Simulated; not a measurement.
The cluster C23⁺, relaxed as a doublet with UKS PBE-D4/def2-SVP, starting from the GFN2-xTB geometry. Force threshold 0.03 eV/Å.

The charge 1 doublet is spin-contaminated (final ⟨S²⟩ up to 2.25, 0.75 for a pure state). The structure comes from a short search, and lower isomers may exist.

Start:

```xyz
23

C     3.0231    0.4966    1.4060
C    -0.7576   -1.0110    0.8251
C    -3.1027   -1.2501   -0.4265
C    -1.7282   -1.9860    1.3830
C     1.0682    0.3264    0.2811
C     1.4836   -1.0740    2.3403
C     0.9689   -2.0565    3.1272
C    -2.3900    0.5048   -2.1620
C    -1.8486    1.3811   -2.8853
C     1.3093    2.8774   -2.6402
C     0.1860    2.7569   -3.2363
C     2.6565   -0.3585    2.2534
C    -2.8642   -1.9274    0.6073
C    -2.3305   -0.3392   -1.1072
C     0.6031   -0.6207    1.2338
C     2.3752    1.0123    0.3091
C    -0.9631    2.2086   -3.3334
C     2.1058    2.5322   -1.6837
C    -1.2849   -2.6956    2.4554
C     2.5412    1.9315   -0.6672
C     0.1678    0.2392   -0.7883
C    -0.1596   -2.6618    3.0676
C    -1.0594   -0.2863   -0.3592
```

```csv
step,energy (eV),largest force component (eV/Å),SCF passes
1,-23775.4739,1.747,94
2,-23775.9452,1.043,50
3,-23776.0470,0.534,45
4 (rejected),-23775.9237,1.409,58
5,-23776.1091,0.306,54
6,-23776.1276,0.502,52
7 (rejected),-23775.7498,2.081,55
8,-23776.2512,0.450,84
9 (rejected),-23776.1476,1.409,52
10,-23776.2678,0.288,46
11,-23776.2806,0.118,47
12,-23776.2853,0.197,52
13,-23776.2889,0.061,50
14,-23776.2896,0.032,48
15,-23776.2899,0.016,48
```

Force components are those of the run's own axes.

End:

Cartesian coordinates in Å:
```
C 3.102 0.490 1.421
C -0.753 -1.060 0.803
C -3.153 -1.321 -0.445
C -1.718 -2.026 1.372
C 1.095 0.360 0.253
C 1.476 -1.079 2.299
C 0.954 -2.057 3.174
C -2.462 0.485 -2.202
C -1.882 1.366 -2.901
C 1.359 2.898 -2.665
C 0.181 2.717 -3.209
C 2.708 -0.377 2.240
C -2.891 -2.005 0.575
C -2.334 -0.362 -1.090
C 0.623 -0.656 1.206
C 2.428 1.031 0.303
C -0.997 2.235 -3.383
C 2.159 2.528 -1.705
C -1.354 -2.746 2.512
C 2.686 1.966 -0.673
C 0.059 0.531 -0.640
C -0.201 -2.619 3.115
C -1.086 -0.299 -0.359
```

By distances, no bond broke or formed. The bond that changes most is C6–C7, from 1.36 to 1.41 Å (atoms count from 1).

No frequencies were taken in this run, so the end may be a saddle point.

Run time 2.1 min (2 threads of AMD EPYC 7R13 on a shared host and a share (18 GiB) of an NVIDIA H100 80GB HBM3), peak host memory 0.99 GiB.
